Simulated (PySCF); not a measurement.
C₃H₁₁AlO, charge -1, doublet, at the geometry of the source list (a state made from the parent by changing its charge; the spin is typed, not shown lowest) (in this run its highest filled SCF level lies above zero, so its values depend strongly on the basis, on diffuse functions most of all). Base run: PySCF with BLYP/6-31G.

Here is a job for PySCF.
```python
from pyscf import gto, scf, dft

mol = gto.Mole()
mol.atom = '''
    Al    0.10960000   -0.11830000   -0.09920000
    C     1.11410000    1.39920000   -0.95560000
    H     1.80290000    1.01080000   -1.71340000
    H     1.74210000    1.95750000   -0.25210000
    H     0.49810000    2.14440000   -1.47530000
    C     1.07960000   -1.12560000    1.33950000
    H     1.43320000   -0.50290000    2.17090000
    H     1.97280000   -1.62070000    0.94490000
    H     0.47390000   -1.92070000    1.78840000
    C    -1.33550000   -1.05110000   -1.13940000
    H    -1.96270000   -0.38920000   -1.75070000
    H    -2.02020000   -1.64000000   -0.51910000
    H    -0.89510000   -1.76390000   -1.84420000
    O    -1.12560000    0.94590000    1.03830000
    H    -2.07790000    0.97520000    0.91980000
    H    -0.80930000    1.69930000    1.54730000
'''
mol.basis = '6-31g'
mol.charge = -1
mol.spin = 1
mol.verbose = 4
mol.build()

mf = dft.UKS(mol)
mf.xc = 'blyp'
mf.kernel()
```

Variants of this job, named by their change:

| change | ΔE vs base (mEh) | SCF cycles | <S^2> | outcome |
|---|---|---|---|---|
| base | 0.000 | 14 | 0.751 | converged |
| diis_space = 4 | 0.000 | 16 | 0.751 | converged |
| diis_space = 12 | 0.000 | 15 | 0.751 | converged |
| diis = off; damp = 0.3 (with mf.diis_start_cycle = 200; with mf.max_cycle = 150) | - | 150 | - | not converged |
| diis = off (with mf.max_cycle = 100) | - | 100 | - | not converged |
| diis_space = 20 | 0.000 | 15 | 0.751 | converged |
| conv_tol = 1e-6 | 0.000 | 12 | 0.751 | converged |
| DIIS = EDIIS | - | 50 | - | not converged |
| conv_tol_grad = 1e-3 | 0.000 | 13 | 0.751 | converged |
| init_guess = atom | 0.000 | 16 | 0.751 | converged |
| level_shift = 0.3 (with mf.max_cycle = 100) | - | 100 | - | not converged |
| solver = newton; init_guess = 1e | 0.000 | - | 0.751 | converged |
| init_guess = vsap | 0.000 | 16 | 0.751 | converged |

Open shells are given as the SCF converged; they aren't shown to be the lowest states, and a large step between rows can be another state.
